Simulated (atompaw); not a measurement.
# u(r) = r·R(r): atom against pseudo-atom (At (Z = 85))

Columns: radius, all-electron u(r) and pseudo u(r) of the 6p shell (level -6.67 eV) of astatine in the configuration [Xe] 4f14 5d10 6s2 6p5; PBE, scalar-relativistic, PAW (atompaw) scheme, atompaw 4.2.0.5.

| r (bohr) | all-electron | pseudo |
| --- | --- | --- |
| 0.104 | -0.1349 | 0.0058 |
| 0.208 | 0.0609 | 0.0229 |
| 0.312 | 0.2131 | 0.0508 |
| 0.415 | 0.0645 | 0.0880 |
| 0.519 | -0.1544 | 0.1338 |
| 0.623 | -0.2972 | 0.1863 |
| 0.727 | -0.3329 | 0.2436 |
| 0.831 | -0.2815 | 0.3037 |
| 0.935 | -0.1753 | 0.3648 |
| 1.038 | -0.0447 | 0.4242 |
| 1.142 | 0.0928 | 0.4815 |
| 1.246 | 0.2229 | 0.5344 |
| 1.350 | 0.3387 | 0.5818 |
| 1.454 | 0.4371 | 0.6226 |
| 1.558 | 0.5176 | 0.6562 |
| 1.662 | 0.5810 | 0.6824 |
| 1.765 | 0.6283 | 0.7011 |
| 1.869 | 0.6623 | 0.7129 |
| 1.973 | 0.6843 | 0.7182 |
| 2.077 | 0.6961 | 0.7177 |
| 2.181 | 0.6994 | 0.7121 |
| 2.285 | 0.6956 | 0.7023 |
| 2.388 | 0.6862 | 0.6892 |
| 2.492 | 0.6722 | 0.6732 |
| 2.596 | 0.6547 | 0.6548 |
| 2.700 | 0.6345 | 0.6345 |

Q: How many radial nodes do the two functions have?

A: The all-electron 6p function has n − l − 1 = 4 (the table is too coarse to show those close to the nucleus); the pseudo-wave has 0, since the states of the same l below it are removed with the core.

Q: Is the pseudo-wave norm-conserving?

A: No, it belongs to a PAW set: the norm inside the radius is not constrained, and the difference is carried by the augmentation charge.

Cost: the atompaw run behind this took 16 s of wall time on one thread (processor not recorded).
